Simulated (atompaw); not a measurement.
**Scattering properties, PAW (atompaw) potential for neptunium**

| Property | Result |
| --- | --- |
| Element | neptunium (Np) |
| Generator | atompaw 4.2.0.5 |
| Type | PAW |
| Functional | PBE |
| Relativity | scalar-relativistic |
| Frozen core | [Xe] 4f14 5d10 |
| Valence charge | 15 |
| Reference configuration | 5f4 6s2 6p6 6d1 7s2 7p0 |
| Partial waves | 6s (bound): rc 2.10 bohr; 7s (bound): rc 3.00 bohr; 6p (bound): rc 3.00 bohr; 7p (bound, empty): rc 3.00 bohr; 6d (bound): rc 3.00 bohr; 6d channel at 4.7 Ry: rc 3.00 bohr; 5f (bound): rc 3.00 bohr; 5f channel at 1.45 Ry: rc 1.55 bohr |
| Local potential | bessel scheme, radius 2.64 bohr |
| Core correction | smooth core density matched at 2.70 bohr |
| Augmentation charge | sinc compensation charge, radius 2.50 bohr; PAW radius 3.00 bohr; waves and projectors: custom rrkj vanderbiltortho |

The phase is arctan(r·u′/u) with u = r·R(r), unwrapped; energies in Ry, scanned from -6 to 5 Ry. A pole is an energy at which the radial function vanishes at the test radius. The pseudo phase is shifted by a multiple of π to meet the all-electron one at the reference energy, and phase errors are pseudo minus all-electron; the curves can meet again beyond the range given. Levels narrower than the energy grid can be missing from the lists of poles.

**Question.** For each channel, where are the poles, and over which energies does the pseudopotential scatter like the atom?

**Answer.**

```tsv
channel	radius (bohr)	reference energy (Ry)	poles, all-electron	poles, pseudo	unbroken range about the reference energy with phases within 0.05 rad	phase error 1 Ry above the reference energy (rad)
s	3.02	-0.32	-3.62, 2.35	-3.62, 1.92	below 2.1	-0.023
p	3.02	-0.08	-1.55, 4.14	-1.55, 3.20	below 0.9	-0.045
d	3.02	-0.17	0.83	0.84	below 3.2	+0.004
f	3.02	-0.31	-0.22, 3.85	-0.22, 4.10	below 4.9	+0.002
```

Phases in the s channel:

| E (Ry) | all-electron | pseudo |
| --- | --- | --- |
| -6.00 | 1.420 | 1.418 |
| -5.52 | 1.411 | 1.409 |
| -5.04 | 1.399 | 1.397 |
| -4.56 | 1.382 | 1.379 |
| -4.08 | 1.342 | 1.340 |
| -3.60 | -1.612 | -1.613 |
| -3.12 | -1.753 | -1.755 |
| -2.64 | -1.790 | -1.793 |
| -2.16 | -1.829 | -1.833 |
| -1.68 | -1.883 | -1.887 |
| -1.20 | -1.974 | -1.977 |
| -0.72 | -2.162 | -2.164 |
| -0.24 | -2.725 | -2.725 |
| 0.24 | -3.884 | -3.902 |
| 0.72 | -4.377 | -4.400 |
| 1.20 | -4.551 | -4.579 |
| 1.68 | -4.639 | -4.676 |
| 2.16 | -4.695 | -4.747 |
| 2.64 | -4.738 | -4.819 |
| 3.12 | -4.776 | -4.922 |
| 3.60 | -4.815 | -5.168 |
| 4.08 | -4.861 | -6.428 |
| 4.56 | -4.926 | -7.454 |

Timing: the atompaw run behind this took 18 s of wall time on one thread (processor not recorded).
